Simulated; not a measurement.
Question: Po II, 83 electrons, occupied as [Hg] 6p3. All-electron calculation, Dirac Kohn-Sham, LDA (Slater exchange, Perdew-Wang correlation), spin-unpolarised, spherical densities, finite nucleus; open shells fill j = l - 1/2 first; Fermi nuclear charge, rms radius 5.5628 fm. Program: a radial shooting solver on a logarithmic mesh with Libxc functionals. Some entries of the table are withheld. Estimate them.

| orbital | occ. | eigenvalue (eV) | <1/r> (bohr^-1) | <r^2> (bohr^2) |
|---|---|---|---|---|
| 1s1/2 | 2 | -92970.98 | 105.0 | 0.0003362 |
| 2s1/2 | 2 | (1) | 26.09 | 0.005025 |
| 2p1/2 | 2 | (2) | 26.07 | 0.003519 |
| 2p3/2 | 4 | (3) | 20.52 | 0.004697 |
| 3s1/2 | 2 | -4075.941 | 9.560 | 0.03254 |
| 3p1/2 | 2 | -3785.248 | 9.479 | 0.02947 |
| 3p3/2 | 4 | -3234.140 | 8.022 | 0.03576 |
| 3d3/2 | 4 | -2754.165 | 7.926 | 0.02717 |
| 3d5/2 | 6 | -2637.673 | 7.607 | 0.02886 |
| 4s1/2 | 2 | -952.8766 | 4.073 | 0.1549 |
| 4p1/2 | 2 | -825.5379 | 3.967 | 0.1564 |
| 4p3/2 | 4 | -688.5541 | 3.460 | 0.1870 |
| 4d3/2 | 4 | -480.4666 | 3.269 | 0.1923 |
| 4d5/2 | 6 | -454.8973 | 3.156 | 0.2027 |
| 4f5/2 | 6 | -183.9363 | 2.836 | 0.2162 |
| 5s1/2 | 2 | -179.1128 | (4) | 0.7342 |
| 4f7/2 | 8 | -177.9537 | 2.794 | 0.2223 |
| 5p1/2 | 2 | -134.0469 | 1.604 | 0.8302 |
| 5p3/2 | 4 | -106.6565 | 1.417 | 1.010 |
| 5d3/2 | 4 | -43.0457 | 1.145 | 1.531 |
| 5d5/2 | 6 | -39.5798 | 1.102 | 1.642 |
| 6s1/2 | 2 | -24.6310 | 0.6396 | 4.610 |
| 6p1/2 | 2 | -14.8631 | 0.5293 | 6.642 |
| 6p3/2 | 1 | -12.0652 | 0.4626 | 8.466 |

Answer: 
(1) 2s1/2 eigenvalue (eV): -16773.61
(2) 2p1/2 eigenvalue (eV): -16137.25
(3) 2p3/2 eigenvalue (eV): -13683.74
(4) 5s1/2 <1/r> (bohr^-1): 1.723

Timing: the calculation behind this took 0.23 s of wall time on one thread (processor not recorded).
